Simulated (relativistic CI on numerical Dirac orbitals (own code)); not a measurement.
**Sensitivity of the levels of Rf⁵¹⁺ to α and to the nuclear radius**

Method of calculation: Dirac-Coulomb-Breit CI, orbitals from a KLI potential per configuration, derivatives by finite differences, unscaled Slater integrals, QED left out (own radial code, finite nucleus).

CI space (outside the closed core [Kr] 4d10): 4f7.

With x = (α/α₀)² − 1 an excitation energy changes as ω = ω₀ + qx; K = 2q/ω₀ is the relative enhancement. Terms are leading LS components, so labels can repeat. The field-shift factor is F = δν/δ⟨r²⟩ for the transition from the lowest level.

Lowest level 4f7 4D°_7/2.

| Level | ω₀ (cm⁻¹) | q (cm⁻¹) | F (GHz/fm²) |
| --- | --- | --- | --- |
| 4f7 6P°_7/2 | 153408 | 201400 | 42.5 |
| 4f7 4H°_9/2 | 213021 | 187100 | 42.9 |
| 4f7 4D°_5/2 | 213623 | 194600 | 44 |
| 4f7 4K°_17/2 | 226261 | 179800 | 42.9 |
| 4f7 2H°_11/2 | 249066 | 191100 | 45.4 |
| 4f7 4D°_7/2 | 249118 | 204800 | 47.6 |
| 4f7 2I°_13/2 | 255965 | 187300 | 45.2 |
| 4f7 4S°_3/2 | 264765 | 217800 | 50.5 |
| 4f7 2G°_9/2 | 270616 | 192000 | 46.4 |
| 4f7 4I°_15/2 | 280099 | 196600 | 48.1 |
| 4f7 4H°_11/2 | 302744 | 197700 | 49 |
| 4f7 4D°_5/2 | 307160 | 210800 | 51.2 |
| 4f7 4H°_13/2 | 320391 | 194900 | 49.3 |

At this charge energies of transitions that change n are usually good to better than 1 %, and those within a shell (Δn = 0) to a few per cent.

Task: Which transition from the lowest level has the largest |K|?

Result: 4f7 6P°_7/2 at 153408 cm⁻¹, K = 2.63.
